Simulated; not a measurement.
**Ligand exchange: C2H9ClSi2 + C2H3Cl → CH6Cl2Si2 + C3H6**

Species: C2H9ClSi2 `C[SiH2]C[SiH2]Cl`, singlet; C2H3Cl `C=CCl`, singlet; CH6Cl2Si2 `Cl[SiH2]C[SiH2]Cl`, singlet; C3H6 (propene) `C=CC`, singlet. The partners trade CH3 for Cl: Si–CH3 and C–Cl bonds give way to Si–Cl and C–CH3.

Shapes, held fixed at every level: PBE0-D4/def2-TZVP. Flexible molecules stand in one conformer, not always the lowest. Programs: an electronic-structure code. Electronic energies: no zero-point or thermal term.

```
               level                    kind  ΔE (kJ/mol)  less CCSD(T)/CBS estimate
   PBE-D4/def2-TZVPP                     GGA       -110.9                      +11.4
r2SCAN-D4/def2-TZVPP                meta-GGA       -117.8                       +4.5
  PBE0-D4/def2-TZVPP           global hybrid       -118.0                       +4.3
  wB97M-V/def2-TZVPP  range-separated hybrid       -120.5                       +1.8
  wB97X-V/def2-TZVPP  range-separated hybrid       -120.3                       +2.0
      MP2/def2-TZVPP     perturbation theory       -123.5                       -1.2
CCSD(T)/CBS estimate   coupled cluster or CI       -122.3                        0.0
```

The highest level, CCSD(T)/CBS estimate, gives ΔE = -122.3 kJ/mol; the levels span -123.5 to -110.9. The column of differences is taken from that level and isn't an error. No measured value is set beside it here. The CBS estimate extrapolates MP2 from def2-TZVPP and def2-QZVPP and adds CCSD(T) − MP2 in the triple-zeta set, cores frozen.

Timing: 27 of the runs behind this (inputs of 6 to 14 atoms) took 0.55 to 90 s of wall time each (median 4.1 s), on 2 to 4 threads of AMD EPYC 7R13 or Intel Xeon Platinum 8488C (where recorded), plus one NVIDIA H100 GPU for 8 of the runs. Some hosts and some GPUs were shared with other jobs. The program was a development build.
